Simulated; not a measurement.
Values are calculated unless marked as measured or tabulated.
Exchange energies: the exact (Fock) value of the Kohn-Sham orbitals and density-functional approximations, as 100 (|E| - |E exact|)/|E exact|, negative where the magnitude is too small. Species: In+ [Kr] 4d10 5s2; N [He] 2s2 2p3. Code: a radial shooting solver on a logarithmic mesh with Libxc functionals. Model: non-relativistic Kohn-Sham, PBE, spin-polarised, spherical densities, point nucleus. Every spin shell is full or empty, so the densities are truly spherical. Functionals are evaluated on that one density, not self-consistently.

| functional | In+ | N |
|---|---|---|
| exact (hartree) | -153.542 | -6.57138 |
| LDA | -4.87 | -10.54 |
| PBE | -0.40 | -0.63 |
| revPBE | -0.26 | +0.22 |
| RPBE | -0.21 | +0.47 |
| SOGGA | -2.27 | -4.45 |
| G96 | +0.36 | +0.04 |
| r2SCAN | -0.08 | +0.04 |
| TASK | -2.24 | -2.51 |

Run times: of two timed runs behind this, the shorter took 0.15 s of wall time and the longer 0.32 s, on one thread (processor not recorded).
